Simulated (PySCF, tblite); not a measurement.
**arsenic trifluoride and ammonia**

A gas-phase complex of arsenic trifluoride and ammonia; neutral, singlet. The structure comes from a short search (6 tight-binding starts) and was optimised by PBE0-D3(BJ)/def2-SVPD; another way of binding may lie lower.

This structure isn't a minimum: the optimisation stopped short of the minimum along a soft mode, which is imaginary here (31i cm⁻¹ by PBE0-D3(BJ)/def2-SVPD), and forces of up to 0.013 eV/Å are left. All values below rest on it.

```json
{"part": "1", "name": "arsenic trifluoride", "SMILES": "F[As](F)F", "atoms": "1–4", "charge": "0", "multiplicity": "1"}
{"part": "2", "name": "ammonia", "SMILES": "N", "atoms": "5–8", "charge": "0", "multiplicity": "1"}
```

Coordinates in Å:
```
F1     -0.798   -1.094   -0.401
As2    -0.152    0.062    0.771
F3      1.448   -0.024    0.056
F4     -0.729    1.424   -0.171
N5      1.032    2.021    1.824
H6      1.769    1.798    2.486
H7      1.463    2.437    1.002
H8      0.418    2.713    2.242
```

```json
{"contact": "F1–As2···N5", "kind (by geometry)": "pnictogen bond", "distance (Å)": "2.519", "angle (°)": "163"}
```

Interaction energies are complex less parts, with the parts frozen as they stand in it; counterpoise-corrected, in kcal/mol (PySCF).

**Question.** How strongly do the parts interact, level by level?

**Answer.** 
| level | interaction | superposition error removed |
| --- | --- | --- |
| wB97M-D3(BJ)/def2-TZVPD | -9.93 | -0.37 |
| PBE0-D3(BJ)/def2-TZVPD | -11.25 | -0.34 |
| RI-MP2/def2-TZVPD | -8.80 | -1.77 |

**Question.** What holds them together? Decompose the wB97M-D3(BJ)/def2-TZVPD energy: frozen parts, their antisymmetrised product, then relaxation.

**Answer.** electrostatic -34.2, Pauli repulsion +41.9, orbital relaxation -16.2, dispersion correction -1.8 kcal/mol, which sum to the value before the counterpoise correction; the Pauli term holds the exchange-correlation of the frozen density too. Of the attraction, 65 % is electrostatic, 31 % is orbital relaxation, 4 % is dispersion correction.

The parts were also relaxed and run alone, at the levels used for the complex: shieldings by PBE0/pcSseg-2; core levels by delta-SCF with SCAN, pcX-2 on the ionised atom and pcseg-1 elsewhere, spin-free X2C.

Values alone: F1–As2 bond (Å): 1.737; shielding of As2 (ppm): 1022.4; shielding of N5 (ppm): 262.5; shielding of F1 (ppm): 200.2; F1 1s core level (eV): 692.72; F3 1s core level (eV): 692.72; N5 1s core level (eV): 405.54.

**Question.** What does binding change?

**Answer.** 
| property | alone | in the complex | change |
| --- | --- | --- | --- |
| F1–As2 bond (Å) | 1.737 | 1.768 | +0.031 |
| shielding of As2 (ppm) | 1022.4 | 1100.7 | +78.3 |
| shielding of N5 (ppm) | 262.5 | 221.0 | -41.5 |
| shielding of F1 (ppm) | 200.2 | 197.0 | -3.3 |
| F1 1s core level (eV) | 692.72 | 690.99 | -1.74 |
| F3 1s core level (eV) | 692.72 | 691.66 | -1.06 |
| N5 1s core level (eV) | 405.54 | 406.55 | +1.01 |

Shieldings and excitations lack spin-orbit coupling, which matters at and next to atoms heavier than Zn.

Time and hardware: 7 timed runs behind this (inputs of 8 atoms), on one thread of Intel Xeon Platinum 8488C. Among them: PBE0/pcSseg-2 NMR shielding in PySCF, 40 s. The hosts were shared, so the times are rough.
